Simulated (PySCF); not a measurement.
# Excitation energy of Po⁺ by level of theory

Po⁺ [Xe] 4f14 5d10 6s2 6p3 (4S) → Po⁺ [Xe] 4f14 5d10 6s2 6p2 6d1 (high-spin determinant), as a difference of total energies. Computed with PySCF 2.14 in aug-cc-pVQZ-DK3, with the spin-free X2C one-electron Hamiltonian (Gaussian nucleus). Correlated levels: valence: [Xe] 4f14 5d10 frozen. The calculations carry no spin-orbit coupling.

```csv
method,excitation energy (eV)
UHF,10.748
MP2 (valence),10.696
SCS-MP2 (valence),10.707
CCSD (valence),10.404
CCSD(T) (valence),10.242
```

Question: How much does correlation contribute at CCSD(T) (valence)?

Answer: 10.242 − (10.748) = -0.506 eV, measured against UHF.

Spin-orbit coupling is strong in these open shells (close to jj coupling). The scalar numbers leave it out and a first-order estimate fails, so it can dominate the gap to the real levels.

The promoted electron is Rydberg-like, and one or two diffuse shells describe it only roughly, which tends to raise the upper state.

The coupled-cluster amplitudes are large for the upper state (T1 above 0.03 or a double amplitude above 0.15), so a single reference is strained.

One determinant can mix LS terms or lose the atom's symmetry, so its energy needn't be that of a pure term.
